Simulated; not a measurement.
Es78+, configuration [Ar] 3d3 (the NIST ground configuration).

Method: Dirac Kohn-Sham, LB94 model potential, spin-unpolarised, spherical densities, finite nucleus; open shells fill j = l - 1/2 first; Fermi nuclear charge, rms radius 5.85 fm (estimated from 0.836 A^(1/3) + 0.57 fm); computed with a radial shooting solver on a logarithmic mesh with Libxc functionals.

Energy parts (eV):
part                   energy
kinetic             975337.17
electron-nucleus  -1767186.69
Hartree              74118.59
(The LB94 potential has no energy functional, so no total or exchange-correlation energy is given.)

Orbitals (lengths in bohr, moments of r in powers of bohr; <r^-3> diverges for s and p1/2):
orbital  occ.  eigenvalue (eV)  <r^-3>
1s1/2       2        -145716.0       -
2s1/2       2        -33297.46       -
2p1/2       2        -32518.82       -
2p3/2       4        -26870.18   47190
3s1/2       2        -12805.33       -
3p1/2       2        -12488.66       -
3p3/2       4        -11017.68   13590
3d3/2       3        -10582.11    2494
3d5/2       0        -10280.96    1834

The highest occupied level is 3d3/2 at -10582.1 eV. The electron density at the nucleus is 1.112e+07 e/bohr^3. For comparison, the ionisation energy in NIST's Atomic Spectra Database is 10590 eV (theoretical). In exact Kohn-Sham theory the highest level is minus the ionisation energy, but local and semilocal functionals leave it too shallow, through self-interaction and a potential that decays too fast; potentials with the right tail come closer.

Beside tabulated values, note that spin-unpolarised runs miss the spin-polarisation part of the exchange energy of open shells.

Timing: the calculation behind this took 0.09 s (wall time) on one thread (processor not recorded).
